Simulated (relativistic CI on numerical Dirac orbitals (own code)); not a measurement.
What each ingredient does to the levels of Pa LXXIV

Base calculation: Dirac-Coulomb-Breit CI, KLI orbitals optimised for each configuration, model QED (radiative potential, 1s self-energy scaled to tabulated hydrogen-like ionisation energies), unscaled Slater integrals.

Configurations in the expansion (outside the closed core [Ne]): 3s²3p⁶, 3s²3p⁵3d, 3s3p⁶3d, 3s²3p⁵4s, 3s²3p⁵4p, 3s²3p⁵4d, 3s²3p⁵4f, 3s3p⁶4s, 3p⁶3d², 3p⁵3d³, 3p⁵3d²4s, 3p⁵3d²4p, 3p⁵3d²4d, 3p⁵3d²4f, 3p⁶3d4s, 3p⁵3d4s², 3p⁵3d4s4p, 3p⁵3d4s4d, 3p⁵3d4s4f. Double excitations out of closed p, d and f shells are left out; levels of such configurations are missing from the list, as are those of other unlisted configurations, and high levels can miss mixing partners.

The lowest level and the first level of each name with at least 55 % of one term (blank where a level has no safe partner in the second run):

```tsv
Level	Base (eV)	Shift (eV)
3s²3p⁶ ¹S0	0.00	0.00
3s²3p⁵3d ³P°0	311.43	-26.95
3s²3p⁵3d ³P°1	327.67	-43.19
3s²3p⁵3d ³F°4	525.54	-229.49
3s²3p⁵3d ³D°3	547.58	
3s²3p⁵3d ¹P°1	586.26	
3s²3p⁵3d ³F°2	1281.79	
3s3p⁶3d ³D1	1590.72	-1053.76
3s3p⁶3d ³D2	1600.33	-1063.38
3s3p⁶3d ³D3	1794.94	-1257.98
3s3p⁶3d ¹D2	1813.71	-1254.74
3p⁶3d² ³F2	3202.92	-2113.82
3p⁶3d² ³P0	3236.64	-2128.34
3p⁶3d² ³F3	3401.96	-2312.87
3p⁶3d² ¹G4	3420.31	
3p⁶3d² ³P1	3423.96	-2315.65
3p⁶3d² ³F4	3611.76	
3p⁶3d² ¹S0	3657.74	-2503.98
3s²3p⁵4s ³P°2	3837.15	
3s²3p⁵4s ¹P°1	3842.47	
3p⁵3d³ ³I°7	3926.48	-2532.84
```

At this charge energies of transitions that change n are usually good to better than 1 %, and those within a shell (Δn = 0) to a few per cent.

One thing was changed in a second run, which moved the levels as shown. Which?
A. configuration mixing switched off
B. Breit term removed
C. non-relativistic limit
D. QED terms removed

C. Non-relativistic limit. Without relativity the fine structure collapses and s electrons lose their extra binding.

LS names give the leading component of a level, which can be under half, so a name can repeat, a term be missing and a line seem to break the LS rules.

Run times: of two timed runs behind this, the shorter needed 1 s of wall time and the longer 2.1 s, on one thread of Intel Xeon Platinum 8488C (Sapphire Rapids). The hosts were shared, so the times are rough.
